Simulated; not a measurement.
CH30Si21⁺, an alloyed nanocrystal cut from the lattice of silicon (1 C, side). The state is a doublet with charge 1. Geometry PBE-D4/def2-SVP; atoms count from 1.

```xyz
52

C    -2.436   -2.653    0.472
Si    1.235   -2.529   -2.982
Si   -4.114   -0.879    3.034
Si   -3.855    0.507   -0.485
Si   -0.183    0.047   -0.273
Si   -1.724    2.123    2.414
Si   -0.252    1.009   -3.741
Si    3.550    0.365   -4.035
Si    2.212    2.675   -1.278
Si   -0.382   -1.386    3.105
Si    2.084    1.417    2.355
Si    3.540   -0.953   -0.395
Si   -3.937   -1.496    0.763
Si   -0.436   -0.968   -2.426
Si   -0.690   -2.016    0.816
Si    3.348   -1.543   -2.665
Si   -2.083    0.147    3.637
Si   -1.872    1.620    0.114
Si    2.000    0.758    0.083
Si    0.417    3.012    2.842
Si    1.888    1.948   -3.494
Si    1.770   -0.572    3.574
H    -2.580   -3.551    1.116
H    -2.470   -3.020   -0.577
H     1.051   -3.769   -2.149
H     1.012   -2.865   -4.435
H    -4.316   -2.095    3.902
H    -5.263    0.077    3.210
H    -3.841    0.261   -1.973
H    -5.047    1.355   -0.130
H    -2.799    3.126    2.753
H    -0.465    0.514   -5.154
H    -1.368    1.939   -3.348
H     3.406   -0.039   -5.479
H     4.901    0.994   -3.814
H     1.166    3.671   -0.853
H     3.585    3.264   -1.092
H    -0.630   -2.722    3.782
H     3.463    1.985    2.588
H     3.215   -2.127    0.492
H     4.922   -0.451   -0.071
H    -5.179   -2.247    0.356
H    -1.829   -1.541   -2.505
H     0.354   -3.020    0.400
H     4.411   -2.550   -3.026
H    -1.985    0.443    5.114
H    -1.554    2.848   -0.703
H     0.652    4.238    1.999
H     0.526    3.374    4.300
H     1.962    3.134   -4.428
H     2.827   -1.589    3.238
H     1.793   -0.271    5.052
```

Single mean-field runs in def2-SVP are fitted with def2-universal-jkfit.

Q: Estimate the Mulliken populations of the heavy atoms from the PBE0/def2-SVP orbitals of the program.

A: 
```json
{"atom": "C1", "charge (e)": "-0.49", "spin (α − β)": "-0.01"}
{"atom": "Si2", "charge (e)": "0.13", "spin (α − β)": "-0.01"}
{"atom": "Si3", "charge (e)": "0.12", "spin (α − β)": "0.00"}
{"atom": "Si4", "charge (e)": "0.11", "spin (α − β)": "0.00"}
{"atom": "Si5", "charge (e)": "-0.27", "spin (α − β)": "0.25"}
{"atom": "Si6", "charge (e)": "-0.05", "spin (α − β)": "0.01"}
{"atom": "Si7", "charge (e)": "0.13", "spin (α − β)": "0.09"}
{"atom": "Si8", "charge (e)": "0.11", "spin (α − β)": "0.00"}
{"atom": "Si9", "charge (e)": "0.17", "spin (α − β)": "0.02"}
{"atom": "Si10", "charge (e)": "-0.07", "spin (α − β)": "0.12"}
{"atom": "Si11", "charge (e)": "-0.05", "spin (α − β)": "0.03"}
{"atom": "Si12", "charge (e)": "0.16", "spin (α − β)": "0.00"}
{"atom": "Si13", "charge (e)": "0.10", "spin (α − β)": "0.00"}
{"atom": "Si14", "charge (e)": "-0.06", "spin (α − β)": "0.21"}
{"atom": "Si15", "charge (e)": "0.24", "spin (α − β)": "0.18"}
{"atom": "Si16", "charge (e)": "-0.12", "spin (α − β)": "0.00"}
{"atom": "Si17", "charge (e)": "-0.08", "spin (α − β)": "-0.01"}
{"atom": "Si18", "charge (e)": "-0.02", "spin (α − β)": "-0.01"}
{"atom": "Si19", "charge (e)": "-0.27", "spin (α − β)": "0.00"}
{"atom": "Si20", "charge (e)": "0.14", "spin (α − β)": "0.00"}
{"atom": "Si21", "charge (e)": "-0.13", "spin (α − β)": "-0.01"}
{"atom": "Si22", "charge (e)": "0.13", "spin (α − β)": "-0.01"}
```
Mulliken values depend strongly on the basis.

Q: Where does the spin sit?

A: Summed by element: C -0.01, Si 0.88, H 0.12, of 1 unpaired in all. Largest on single atoms: Si5 0.25, Si14 0.21, Si15 0.18.

Q: And the Mayer bond orders between heavy atoms (over 0.3)?

A: C1–Si13 0.92 (1.92 Å); C1–Si15 1.01 (1.89 Å); Si2–Si14 0.91 (2.35 Å); Si2–Si16 0.93 (2.35 Å); Si3–Si13 0.93 (2.36 Å); Si3–Si17 0.92 (2.35 Å); Si4–Si13 0.94 (2.36 Å); Si4–Si18 0.92 (2.35 Å); Si5–Si14 0.78 (2.39 Å); Si5–Si15 0.78 (2.39 Å); Si5–Si18 0.90 (2.34 Å); Si5–Si19 0.93 (2.32 Å); Si6–Si17 0.91 (2.35 Å); Si6–Si18 0.90 (2.36 Å); Si6–Si20 0.93 (2.36 Å); Si7–Si14 0.85 (2.38 Å); Si7–Si21 0.93 (2.35 Å); Si8–Si16 0.93 (2.36 Å); Si8–Si21 0.92 (2.36 Å); Si9–Si19 0.89 (2.36 Å); Si9–Si21 0.93 (2.35 Å); Si10–Si15 0.84 (2.39 Å); Si10–Si17 0.91 (2.35 Å); Si10–Si22 0.93 (2.35 Å); Si11–Si19 0.88 (2.37 Å); Si11–Si20 0.93 (2.36 Å); Si11–Si22 0.92 (2.35 Å); Si12–Si16 0.93 (2.35 Å); Si12–Si19 0.91 (2.35 Å).
